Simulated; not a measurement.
Ionisation ladder of gallium, from Ga I to Ga VIII. Each ion is in the ground configuration listed by NIST, and IE = E(next ion) - E(this ion). Method: scalar-relativistic Kohn-Sham, BLYP, spin-polarised, spherical densities, finite nucleus; open shells are filled with parallel spins first; Fermi nuclear charge, rms radius 3.9973 fm; computed with a radial shooting solver on a logarithmic mesh with Libxc functionals.

\begin{tabular}{lrrrrrrrrr}
species & configuration & E (hartree) & IE, Delta-SCF (eV) & -e(HOMO) (eV) & HOMO & <r> HOMO (bohr) & IE, NIST (eV) & kind & error (eV) \\ \hline
Ga I & [Ar] 3d10 4s2 4p1 & -1944.32067 & 5.793 & 2.702 & 4p up & 3.39 & 5.999 & exp. & -0.206 \\
Ga II & [Ar] 3d10 4s2 & -1944.10778 & 20.957 & 16.368 & 4s & 2.22 & 20.515 & exp. & +0.441 \\
Ga III & [Ar] 3d10 4s1 & -1943.33764 & 31.827 & 26.760 & 4s up & 2.07 & 30.726 & exp. & +1.101 \\
Ga IV & [Ar] 3d10 & -1942.16801 & 63.528 & 52.477 & 3d & 0.789 & 63.24 & exp. & +0.287 \\
Ga V & [Ar] 3d9 & -1939.83340 & 87.214 & 74.999 & 3d down & 0.747 & 86.0 & semi-emp. & +1.204 \\
Ga VI & [Ar] 3d8 & -1936.62836 & 113.05 & 99.804 & 3d down & 0.713 & 113 & theory & +0.3 \\
Ga VII & [Ar] 3d7 & -1932.47389 & 140.81 & 126.64 & 3d down & 0.683 & 141 & theory & 0.0 \\
Ga VIII & [Ar] 3d6 & -1927.29908 & 170.34 & 155.31 & 3d down & 0.658 & 170 & theory & +0.4 \\
\end{tabular}

Reference values: NIST Atomic Spectra Database (exp. = measured, semi-emp. = semi-empirical, theory = theoretical value adopted there). Errors are taken from the NIST values before rounding. The ionisation energy per charge of the ion left behind rises most, in proportion, at Ga II ([Ar] 3d10 4s2), from 5.793 to 10.478 eV. Against the entries that are not theoretical the mean signed error is +0.8 % and the largest +3.6 %. Open shells are spherical and high-spin; term and fine-structure splittings are not resolved.

Run times: 9 timed runs behind this needed 0.19 to 4.7 s of wall time each (median 0.22 s), on one thread (processor not recorded).
